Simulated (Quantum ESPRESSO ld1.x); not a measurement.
Results of a calculation; reference values are marked as such.
Question: Species: Rn3+. Configuration: [Hg] 6p2.5 5f0.5 (fractional occupations, a model configuration). Code: ld1.x of Quantum ESPRESSO 7.5. Model: Dirac Kohn-Sham, revPBE, spin-unpolarised, spherical densities, point nucleus; open shells are shared between the two j in proportion to 2j + 1.

Spin-orbit splittings of the eigenvalues, e(l+1/2) - e(l-1/2), with zeta = 2 splitting/(2l+1) and mean radii in bohr:

| shell | occ. | splitting (eV) | zeta (eV) | <r> j=l-1/2 | <r> j=l+1/2 |
|---|---|---|---|---|---|
| 2p | 6 | 2752 | 1834 | 0.05102 | 0.06045 |
| 3p | 6 | 622.4 | 414.9 | 0.1532 | 0.1703 |
| 3d | 10 | 130.2 | 52.10 | 0.1475 | 0.1526 |
| 4p | 6 | 156.4 | 104.3 | 0.3563 | 0.3915 |
| 4d | 10 | 29.13 | 11.65 | 0.3923 | 0.4033 |
| 4f | 14 | 7.043 | 2.012 | 0.4043 | 0.4101 |
| 5p | 6 | 32.70 | 21.80 | 0.8112 | 0.8947 |
| 5d | 10 | 4.461 | 1.785 | 1.051 | 1.084 |
| 5f | 0.5 | 0.1832 | 0.05235 | 2.433 | 2.480 |
| 6p | 2.5 | ? | ? | 2.008 | 2.220 |
| 6d | 0 | 0.4649 | 0.1860 | 3.071 | 3.150 |
| 6f | 0 | 0.05772 | 0.01649 | 5.964 | 6.006 |
| 7p | 0 | 1.133 | 0.7555 | 4.406 | 4.724 |

Estimate the 6p splitting.

Answer: 4.854 eV (zeta = 3.236 eV).

Timing: the run behind this took 1.2 s of wall time on one thread of Intel Xeon at 2.6 GHz. The host was shared with other jobs.
